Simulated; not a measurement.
The numbers below are computed, except where a source is named.
All-electron atom: Pa+ in [Rn] 5f3 7s1 (not the ground configuration).

Level of theory: Dirac Kohn-Sham, LDA (Slater exchange, Perdew-Wang correlation), spin-unpolarised, spherical densities, finite nucleus; open shells fill j = l - 1/2 first; Fermi nuclear charge, rms radius 5.6995 fm (a radial shooting solver on a logarithmic mesh with Libxc functionals).

Energy parts (eV):
total: -742120.90
kinetic: 902105.68
electron-nucleus: -1909293.10
Hartree: 277450.49
exchange-correlation: -12383.98

Orbitals (lengths in bohr, moments of r in powers of bohr):
orbital	occ.	eigenvalue (eV)	<r>
1s1/2	2	-112547.9	0.01389
2s1/2	2	-20937.22	0.05754
2p1/2	2	-20207.66	0.04662
2p3/2	4	-16586.40	0.05671
3s1/2	2	-5265.439	0.1498
3p1/2	2	-4928.431	0.1407
3p3/2	4	-4096.714	0.1589
3d3/2	4	-3551.069	0.1370
3d5/2	6	-3381.141	0.1424
4s1/2	2	-1331.442	0.3260
4p1/2	2	-1179.272	0.3244
4p3/2	4	-963.4309	0.3608
4d3/2	4	-717.7233	0.3580
4d5/2	6	-677.8833	0.3690
4f5/2	6	-354.9081	0.3597
4f7/2	8	-344.6379	0.3652
5s1/2	2	-294.6379	0.6829
5p1/2	2	-235.8750	0.7115
5p3/2	4	-185.3951	0.7919
5d3/2	4	-99.1246	0.8942
5d5/2	6	-91.7252	0.9234
6s1/2	2	-48.8833	1.527
6p1/2	2	-32.3599	1.720
6p3/2	4	-24.4948	1.970
7s1/2	1	-8.8054	3.924
5f5/2	3	-6.0581	1.711
5f7/2	0	-5.4390	1.797

The highest occupied level is 5f5/2 at -6.058 eV. Summed over all electrons, <r^2> = 77.81 bohr^2, which gives a Langevin (diamagnetic) susceptibility term of -61.6 x 10^-6 cm^3/mol.

The run behind this needed 0.22 s of wall time on one thread (processor not recorded).
